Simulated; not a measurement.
Trial structure: [AlH2]+ (intended: SMILES [AlH2+]), every atom displaced at random, sigma 0.40 A.

```xyz
3

Al    -0.1755     0.3250     0.2784
H      0.1841    -1.9903    -0.0068
H     -0.0086     1.6653    -0.2716
```
Charge +1, spin multiplicity 1.

Where does a relaxation with frozen-core CCSD(T)/def2-TZVP, restricted take it?

After 6 energy evaluations the energy has fallen by 2.10 eV and the intended bonds are there. Against the start: Newly counted as bonds: Al1–H2 (2.36 → 1.55 Å). The end point (D∞h): minimum.

Final geometry:
```xyz
3

Al     0.0001     0.0000    -0.0001
H      0.0720    -1.5425     0.1294
H     -0.0721     1.5425    -0.1293
```

Bonds are judged by distance (1.2 times the sum of covalent radii, 1.32 for bridging hydrogen, 1.5 where pieces are held stiffly; atoms across a flat four-ring of two O, N, S or halogen bridges, and doubly bridged s-block atoms, are not joined).
